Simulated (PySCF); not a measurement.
Al(Cl)3(OH2) (AlCl₃H₂O), SMILES O.[Cl][Al]([Cl])[Cl] (of its parts, which are bonded in the computed structure), neutral, multiplicity 1. Atoms are numbered in the order given.

```xyz
7

Al     0.0266    -0.0548     0.0000
Cl     0.1679    -2.1548     0.0000
Cl     0.4765     0.9593     1.8149
Cl     0.4765     0.9593    -1.8149
O     -1.8935     0.3685     0.0000
H     -2.1267     0.8910    -0.7878
H     -2.1267     0.8910     0.7878
```

Geometry optimised at B3LYP-D3(BJ)/def2-SVP. The structure was generated by enumeration; whether it is a known compound was not checked.

Computed with r2SCAN/def2-TZVP (PySCF).

Symmetry labels are those of the subgroup Cs that the program uses (full group Cs).

**Question.** List the valence orbital energies around the gap with their symmetry. (An estimate is asked for; the answer gives what the named calculation found.)

**Answer.** 
```
orbital  symmetry  energy (eV)
-------  --------  -----------
HOMO−7         A"        -9.61
HOMO−6         A'        -9.47
HOMO−5         A'        -8.49
HOMO−4         A'        -8.34
HOMO−3         A"        -8.31
HOMO−2         A"        -8.15
HOMO−1         A'        -8.00
HOMO           A"        -7.70
LUMO           A'        -1.10
LUMO+1         A'        -0.06
LUMO+2         A"         1.03
LUMO+3         A'         1.48
```
